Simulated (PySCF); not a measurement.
# Peak assignment

Mapped SMILES: `[O:1]=[CH:2]/[C:3]([SiH3:4])=[CH:5]/[O:6][C:7]([F:8])([F:9])[F:10]` (H(Xn): hydrogen on atom n).

Calculated, not measured (PySCF): shielding tensors at PBE0/pcSseg-1 (GIAO), GFN2-xTB structure. One computed conformer, gas phase, rapidly exchanging positions averaged, relativity neglected.

Chemical shifts δ = σref − σ; ¹³C (186.93 ppm) and ¹H (31.72 ppm) vs TMS, all at this level.

(1) Assign these signals to the numbered atoms. ¹³C{¹H} NMR (computed): δ 196.1, 170.9, 130.6, 130.2.

(2) Assign these signals to the numbered atoms. ¹H NMR (500 MHz, computed): δ 9.82 (s, 1H), 7.73 (m, 1H), 4.26 (s, 3H).

Results:

(1) 
| δ (ppm) | atoms | environment | reason |
| --- | --- | --- | --- |
| 196.1 | C2 | aldehyde carbonyl carbon | the double bond to the heteroatom, with no lone-pair donor beside it, deshields it most |
| 170.9 | C5 | alkene carbon bearing oxygen | an sp2 carbon further deshielded by the attached heteroatom |
| 130.6 | C3 | β carbon of an enol-ether or enamine type C=C | – |
| 130.2 | C7 | CF3 carbon | 4 electronegative neighbours deshield it |

C3 and C7 lie closer than the usual error of such a calculation, so a measured spectrum could show them in the other order.

(2) 
| δ (ppm) | atoms | environment | reason |
| --- | --- | --- | --- |
| 9.82 | H(C2) | hydrogen on an aldehyde carbonyl carbon | the formyl region, downfield of aromatic protons |
| 7.73 | H(C5) | hydrogen on an alkene carbon bearing oxygen | a vinylic proton, deshielded by the sp2 carbon and the C=C anisotropy |
| 4.26 | H(Si4) | hydrogen on a silicon bonded to C | – |

Splittings by ¹⁹F in the carbon and heteronuclear signals aren't shown, as no couplings were computed. Shifts are as computed. Against solution values, carbons near 30 ppm lie about +3 ppm off and those near 130 ppm about +5 ppm. Of 1211 compounds with measured shifts, 218 miss one by over three times the rms of a fit or turn the order of signals round; such compounds aren't used in these exercises. Multiplicities follow the n + 1 count of equivalent neighbours, as no J values were calculated; m marks all less simple cases, F and P coupling included.

Cost: the PBE0/pcSseg-1 NMR shielding run behind this (15 atoms in its input) took 77 s on one thread of Intel Xeon at 2.7 GHz, with a peak memory of 0.89 GiB. The host was shared with other jobs.
